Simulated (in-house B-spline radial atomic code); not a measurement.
Values are calculated unless marked as measured or tabulated.
# Extrapolating the RPA correlation energy in partial waves: Ts III (Ts2+)

All-electron RPA on PBE orbitals from a B-spline radial code for spherical atoms, scalar-relativistic (spin-free one-electron X2C), finite nucleus, configuration [Rn] 5f14 6d10 7s2 7p3, highest spin. The configuration is carried over from the isoelectronic series. Without the two-electron picture change, the correlation of inner shells comes somewhat too large for so heavy an element. Spin-orbit coupling, left out, splits p levels strongly here. With empty states up to angular momentum L the sums are:

```json
{"L": "5", "E_c(L) (hartree)": "-9.478359"}
{"L": "6", "E_c(L) (hartree)": "-10.239861"}
{"L": "7", "E_c(L) (hartree)": "-10.657143"}
{"L": "8", "E_c(L) (hartree)": "-10.899262"}
{"L": "9", "E_c(L) (hartree)": "-11.043559"}
```

For large l each further wave adds A/(l + 1/2)⁴, because the basis must build the cusp where two electrons meet.

Task: Estimate the limit from L = 8 and L = 9.

Result: Wave 9 adds -0.144297, against a sum of (l + 1/2)⁻⁴ of 1.22774e-04, so A = -1175.3. The sum over l > 9 is ζ(4, 10.5) = 3.3168e-04, close to 1/(3 × 10³) = 3.3333e-04. The tail is -0.389827 and the limit -11.43339 hartree.

Task: How good is the estimate?

Result: A run to L = 11 sums to -11.19044 and extrapolates to -11.38288 hartree, 22.08 millihartree from the run before, so it has not settled and is itself too deep. The estimate differs from that by -50.50 millihartree, while the bare sum at L = 9 misses 339.3 millihartree (3.0 %).

Run times: 7 timed runs behind this took 12 to 23 s of wall time each (median 18 s), on one thread (processor not recorded).
